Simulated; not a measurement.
Species: Lv8+. Configuration: [Xe] 4f14 5d10 5f14 6s1 6p6 6d9 (not the ground configuration). Method: scalar-relativistic Kohn-Sham, PBEsol, spin-polarised, spherical densities, finite nucleus; open shells are filled with parallel spins first (spin-orbit coupling, left out, can overturn this in heavy ions); Fermi nuclear charge, rms radius 6.12 fm (estimated from 0.836 A^(1/3) + 0.57 fm); computed with a radial shooting solver on a logarithmic mesh with Libxc functionals. Some entries of the table are withheld. Estimate them.

orbital  occ.  eigenvalue (Ry)  <r> (bohr)
1s up       1        -15584.87    0.009135
1s down     1        -15584.86    0.009135
2s up       1        -3238.411     0.03843
2s down     1        -3238.397     0.03843
2p up       3        -2368.370     0.03966
2p down     3        -2368.357     0.03966
3s up       1        -882.1098      0.1009
3s down     1        -882.0990      0.1009
3p up       3        -651.2349      0.1118
3p down     3        -651.2245      0.1118
3d up       5        -521.5491      0.1037
3d down     5        -521.5371      0.1037
4s up       1        -262.8922      0.2151
4s down     1        -262.8766      0.2151
4p up       3        -188.3184      0.2447
4p down     3        -188.3017      0.2447
4d up       5        -139.0793      0.2531
4d down     5        -139.0608      0.2530
4f up       7        -94.76365      0.2392
4f down     7        -94.74618      0.2392
5s up       1        -77.06197      0.4214
5s down     1        -77.03307      0.4214
5p up       3        -51.95578      0.4924
5p down     3        -51.92421      0.4922
5d up       5        -33.73091      0.5520
5d down     5        -33.68847      0.5516
6s up       1        -21.89024      0.8341
6s down     0        -21.78782      0.8338
5f up       7        -17.21859      0.6353
5f down     7        -17.15923      0.6343
6p up       3              (1)       1.024
6p down     3              (2)       1.025
6d up       5              (3)       1.276
6d down     4              (4)       1.280

Answer. 
(1) 6p up eigenvalue (Ry): -14.58262
(2) 6p down eigenvalue (Ry): -14.47905
(3) 6d up eigenvalue (Ry): -9.19500
(4) 6d down eigenvalue (Ry): -9.10929

Cost: the run behind this took 0.36 s on one thread (processor not recorded).
